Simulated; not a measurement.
Species: Lu4+. Configuration: [Xe] 4f13. Calculated with a radial shooting solver on a logarithmic mesh with Libxc functionals: scalar-relativistic Kohn-Sham, r2SCAN, spin-unpolarised, spherical densities, finite nucleus; meta-GGA in the generalised Kohn-Sham scheme; Fermi nuclear charge, rms radius 5.37 fm.

Local quantities along the radius. ELF = 1/(1 + alpha^2) is the electron localisation function; alpha = (tau - tau_W)/tau_unif compares the Pauli kinetic energy density with that of the uniform gas; -r V(r) is the screened charge that the Kohn-Sham potential presents (atomic units); 4 pi r^2 rho is in e/bohr; s = |grad rho|/(2 (3 pi^2)^(1/3) rho^(4/3)) is the reduced gradient. tau is taken from the large components.

r (bohr),ELF,alpha,-r V(r),4 pi r^2 rho,s
0.001071,0.999,0.02381,70.60,7.134,0.8400
0.001406,0.999,0.02517,70.46,10.84,0.7417
0.00186,0.999,0.02749,70.26,16.40,0.6676
0.002442,0.999,0.03111,70.02,24.03,0.6177
0.00323,0.999,0.03706,69.68,34.65,0.5861
0.00424,0.998,0.04657,69.25,47.75,0.5728
0.00561,0.996,0.06347,68.69,63.41,0.5766
0.007364,0.991,0.09381,67.98,78.78,0.5977
0.009744,0.976,0.1568,67.05,91.27,0.6376
0.01279,0.922,0.2905,65.92,96.43,0.6889
0.01692,0.736,0.5986,64.43,93.22,0.7259
0.02221,0.440,1.127,62.53,86.65,0.6669
0.02939,0.332,1.418,60.36,87.63,0.4516
0.03858,0.496,1.007,57.77,103.6,0.2893
0.05104,0.713,0.6339,54.64,125.0,0.3173
0.067,0.712,0.6361,51.01,126.7,0.4341
0.08864,0.450,1.107,46.65,106.4,0.4778
0.1164,0.365,1.320,41.98,99.68,0.2763
0.154,0.647,0.7388,37.11,115.6,0.2387
0.2021,0.708,0.6428,31.88,104.4,0.4335
0.2674,0.326,1.438,26.28,65.02,0.5249
0.3509,0.382,1.272,21.26,59.16,0.1681
0.4643,0.706,0.6451,16.43,67.79,0.2719
0.6095,0.612,0.7962,12.23,48.26,0.4973
0.8064,0.357,1.343,9.024,24.96,0.5837
1.059,0.449,1.107,7.108,15.35,0.5292
1.401,0.620,0.7835,5.848,8.654,0.7863
1.838,0.476,1.049,5.014,3.016,1.498
2.432,0.110,2.842,4.239,0.4907,3.550
3.193,0.004,15.05,4.190,0.03466,10.64
4.224,0.000,199.3,4.050,0.0007234,47.16

On this mesh the ELF has minima near r = 0.029, 0.10, 0.31, 0.92 bohr, which separate the shells, and maxima near 0.058 (0.74), 0.18 (0.73), 0.46 (0.71), 1.4 (0.62).

Self-consistent cycle (total energy in hartree, residual of the potential): 1: -14523.08727, 2e+01; 2: -14551.94497, 9e+00; 3: -14558.99398, 2e+00; 4: -14558.97989, 2e+00; 5: -14559.80149, 6e-02; 6: -14559.81510, 2e-02; 7: -14559.81529, 2e-02; 8: -14559.81534, 2e-03; 9: -14559.81534, 3e-04; 10: -14559.81534, 3e-05; 11: -14559.81534, 1e-05; 12: -14559.81534, 2e-07.

Run time: the run behind this took 0.13 s on one thread of Intel Xeon Platinum 8488C. The host was shared, so the time is rough.
